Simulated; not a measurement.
Species: Mg3+. Configuration: [He] 2s2 2p4 3d1 (not the ground configuration). Calculated with a radial shooting solver on a logarithmic mesh with Libxc functionals: scalar-relativistic Kohn-Sham, B86b exchange with PBE correlation, spin-polarised, spherical densities, finite nucleus; open shells are filled with parallel spins first; Fermi nuclear charge, rms radius 3.057 fm.

Normalised radial functions P(r) = r R(r), r in bohr:

```
   r/bohr * 2s down, o 2p up, + 3d up (the largest magnitude, 1.29, reaches the edge; | marks zero, & curves that meet)
 0.005305                             & *
 0.005981                             &  *
 0.006744                             &  *
 0.007604                             &  *
 0.008573                             &   *
 0.009666                             &   *
   0.0109                             &   *
  0.01229                             &    *
  0.01385                             &    *
  0.01562                             &     *
  0.01761                             &     *
  0.01986                             &      *
  0.02239                             +o      *
  0.02525                             +o      *
  0.02846                             +o       *
  0.03209                             +o        *
  0.03618                             +o        *
   0.0408                             + o        *
    0.046                             + o         *
  0.05186                             +  o        *
  0.05848                             +  o        *
  0.06593                             +   o        *
  0.07434                             +    o      *
  0.08382                             +    o      *
   0.0945                             +      o   *
   0.1066                             +       o *
   0.1201                             +        &
   0.1355                             +     *    o
   0.1527                             +   *       o
   0.1722                             +*            o
   0.1957                          *  +               o
   0.2207                       *     |+                o
   0.2488                   *         |+                  o
   0.2805               *             |+                    o
   0.3163           *                 |+                      o
   0.3566       *                     | +                      o
   0.4021     *                       | +                       o
   0.4533   *                         |  +                      o
   0.5111  *                          |  +                      o
   0.5763  *                          |   +                    o
   0.6498    *                        |    +                 o
   0.7326      *                      |     +              o
    0.826         *                   |      +          o
   0.9314            *                |       +      o
     1.05                *            |        +  o
    1.184                   *         |        o +
    1.335                      *      |      o    +
    1.505                        *    |    o       +
    1.697                          *  |  o         +
    1.913                           * | o           +
    2.157                            *|o            +
    2.432                             *o           +
    2.743                             &           +
    3.092                             &         +
    3.486                             &        +
    3.931                             &      +
    4.432                             &    +
    4.997                             &  +
    5.634                             & +
    6.353                             &+
    7.163                             &
    8.076                             &
```

2s down: eigenvalue -143.96 eV, 1 radial node at r = 0.178 bohr, <r> = 0.654 bohr, 90 % of the charge inside 1.03 bohr. 2p up: eigenvalue -118.54 eV, 0 radial nodes, <r> = 0.604 bohr, 90 % of the charge inside 1.00 bohr. 3d up: eigenvalue -21.963 eV, 0 radial nodes, <r> = 2.36 bohr, 90 % of the charge inside 3.64 bohr.

Cost: the calculation behind this needed 0.17 s (wall time) on one thread (processor not recorded).
